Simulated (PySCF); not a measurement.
Constitutional and geometric isomers with formula C2H4S2. Gas-phase values, no solvent. One relaxed conformer stands for each flexible species; it need not be the lowest. Strings in code marks are SMILES.

Quantity: electronic energy of isomers of C2H4S2 relative to `CC(=S)S` (S–C–S–H torsion 0°), in kJ/mol.

Level 1: PBE-D3(BJ)/def2-TZVP (PySCF)
Level 2: BP86/6-31G* // PBE-D3(BJ)/def2-TZVP (PySCF)
Level 3: M06-2X/6-31G* // PBE-D3(BJ)/def2-TZVP (PySCF)
Level 4: frozen-core MP2/6-31G* // PBE-D3(BJ)/def2-TZVP (PySCF)

```
species                                               level 1  level 2  level 3  level 4
----------------------------------------------------  -------  -------  -------  -------
`C=C(S)S` (S–C–S–H torsion 0°, S–C–S–H torsion 180°)     54.9     80.8      [?]     84.8
`S/C=C/S` (H–S–C–C torsion 180°, C–C–S–H torsion 0°)     53.6     73.1     67.2      [?]
`S=CCS` (S–C–C–S torsion 113°, C–C–S–H torsion 76°)      57.4     55.8     50.3      [?]
```

Problem. Some entries are withheld; supply them.

Solution. 
- `C=C(S)S` (S–C–S–H torsion 0°, S–C–S–H torsion 180°), level 3: 70.7
- `S/C=C/S` (H–S–C–C torsion 180°, C–C–S–H torsion 0°), level 4: 81.7
- `S=CCS` (S–C–C–S torsion 113°, C–C–S–H torsion 76°), level 4: 50.8
